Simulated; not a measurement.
Results of a calculation; reference values are marked as such.
Lv I, 116 electrons, occupied as [Rn] 5f14 6d10 7s2 7p3 7d1 (a chosen configuration; the ground configuration is not known).

Code: a radial shooting solver on a logarithmic mesh with Libxc functionals. Model: Dirac Kohn-Sham, AM05, spin-unpolarised, spherical densities, finite nucleus; open shells fill j = l - 1/2 first; Fermi nuclear charge, rms radius 6.12 fm (estimated from 0.836 A^(1/3) + 0.57 fm).

Energy parts (eV):
total: -1420859.29
kinetic: 2118097.88
electron-nucleus: -4017830.04
Hartree: 498819.59
exchange-correlation: -19946.71

Orbitals (lengths in bohr, moments of r in powers of bohr; r(90%) holds 90 % of the orbital's charge):
orbital  occ.  eigenvalue (eV)      <r^4>  r(90%)  small-component weight
1s1/2       2        -210842.2  4.959e-08  0.0176                2.25e-01
2s1/2       2        -43624.76  5.770e-06  0.0611                5.62e-02
2p1/2       2        -42703.42  2.900e-06  0.0509                5.73e-02
2p3/2       4        -29401.72  9.984e-06  0.0699                4.19e-02
3s1/2       2        -11795.76  0.0002105   0.150                1.98e-02
3p1/2       2        -11305.11  0.0001663   0.142                2.00e-02
3p3/2       4        -8068.667  0.0004040   0.176                1.54e-02
3d3/2       4        -7260.115  0.0002408   0.155                1.53e-02
3d5/2       6        -6733.806  0.0002988   0.164                1.44e-02
4s1/2       2        -3437.632   0.003938   0.309                7.80e-03
4p1/2       2        -3188.166   0.003726   0.305                7.77e-03
4p3/2       4        -2254.742   0.007943   0.368                5.98e-03
4d3/2       4        -1858.296   0.007411   0.364                5.75e-03
4d5/2       6        -1713.890   0.008824   0.380                5.40e-03
4f5/2       6        -1194.777   0.007001   0.360                5.05e-03
4f7/2       8        -1151.773   0.007589   0.367                4.90e-03
5s1/2       2        -931.8238    0.05538   0.594                3.03e-03
5p1/2       2        -816.6270    0.05917   0.605                2.93e-03
5p3/2       4        -541.3364     0.1241   0.728                2.20e-03
5d3/2       4        -371.5231     0.1582   0.776                1.95e-03
5d5/2       6        -333.6451     0.1894   0.812                1.81e-03
5f5/2       6        -130.8257     0.3494   0.947                1.38e-03
5f7/2       8        -122.2835     0.3841   0.970                1.33e-03
6s1/2       2        -191.1818     0.8746    1.18                9.58e-04
6p1/2       2        -147.0945      1.106    1.26                8.65e-04
6p3/2       4         -84.1926      2.697    1.57                5.75e-04
6d3/2       4         -31.8660      6.957    1.99                3.78e-04
6d5/2       6         -26.2730      9.255    2.14                3.31e-04
7s1/2       2         -23.8006      27.37    2.81                1.84e-04
7p1/2       2         -13.2048      56.12    3.37                1.30e-04
7p3/2       1          -6.3160      217.7    4.72                6.48e-05
7d3/2       1          -0.6601      15050    13.8                5.88e-06
7d5/2       0          -0.6102      18120    14.4                4.88e-06

The highest occupied level is 7d3/2 at -0.660 eV. The density falls to 0.001 e/bohr^3 at r = 4.57 bohr. Summed over all electrons, <r^2> = 170.0 bohr^2, which gives a Langevin (diamagnetic) susceptibility term of -135 x 10^-6 cm^3/mol. The electron density at the nucleus is 5.035e+07 e/bohr^3.

The calculation behind this took 0.28 s of wall time on one thread (processor not recorded).
